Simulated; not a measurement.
Problem. All-electron calculation, scalar-relativistic Kohn-Sham, LB94 model potential, spin-polarised, spherical densities, finite nucleus; open shells are filled with parallel spins first (spin-orbit coupling, left out, can overturn this in heavy ions); Fermi nuclear charge, rms radius of each element as measured or else 0.836 A^(1/3) + 0.57 fm. Program: a radial shooting solver on a logarithmic mesh with Libxc functionals. Response by self-consistent Sternheimer equations with the Hartree and adiabatic LDA kernel, the relativistic mass of each level held fixed and spin-orbit coupling left out. For heavy and open-shell atoms this level of theory can miss by tens of per cent. Estimate the static dipole polarisabilities of S ([Ne] 3s2 3p4) and Lr+ ([Rn] 5f14 7s2) and the C6 coefficients of the three pairs.

Solution. alpha = 19.94 and 37.84 bohr^3; C6 = 136.4 (S-S), 220.2 (S-Lr+), 363.2 (Lr+-Lr+) hartree bohr^6.

Run times: of two timed runs behind this, the shorter took 0.61 s of wall time and the longer 2.6 s, on one thread (processor not recorded).
